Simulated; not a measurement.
All-electron atom: P II in [Ne] 3s2 3p2.

Method: non-relativistic Kohn-Sham, LDA (Slater exchange, Perdew-Zunger correlation), spin-polarised, spherical densities, point nucleus; open shells are filled with parallel spins first; computed with a radial shooting solver on a logarithmic mesh with Libxc functionals.

Energy parts (eV):
part                      energy
total                  -9241.242
kinetic                 9221.259
electron-nucleus      -21894.432
Hartree                 4017.982
exchange-correlation    -586.051

Orbitals (lengths in bohr, moments of r in powers of bohr; r(90%) holds 90 % of the orbital's charge):
orbital  occ.  eigenvalue (eV)     <r>  r(90%)      <r^4>
1s up       1        -2080.526  0.1043   0.186  0.0005519
1s down     1        -2080.254  0.1043   0.186  0.0005517
2s up       1        -182.8091  0.5240   0.824     0.1969
2s down     1        -182.4984  0.5236   0.823     0.1955
2p up       3        -135.1745  0.4867   0.815     0.1947
2p down     3        -134.7862  0.4862   0.813     0.1926
3s up       1         -23.9485   1.818    2.74      23.76
3s down     1         -22.0873   1.833    2.77      25.17
3p up       2         -14.9725   2.113    3.26      47.54
3p down     0         -13.2483   2.168    3.37      54.93

The highest occupied level is 3p up at -14.972 eV. The spin density at the nucleus is -0.0962 e/bohr^3 (1s -0.1388, 2s -0.0085, 3s 0.0511), a Fermi contact field of -5.04 T. Spin moment in Bohr magnetons: 2. The electron density at the nucleus is 2174 e/bohr^3. For comparison, the ionisation energy in NIST's Atomic Spectra Database is 19.769 eV (semi-empirical). In exact Kohn-Sham theory the highest level is minus the ionisation energy, but local and semilocal functionals leave it too shallow, through self-interaction and a potential that decays too fast; potentials with the right tail come closer.

Run time: the calculation behind this took 0.05 s on one thread (processor not recorded).
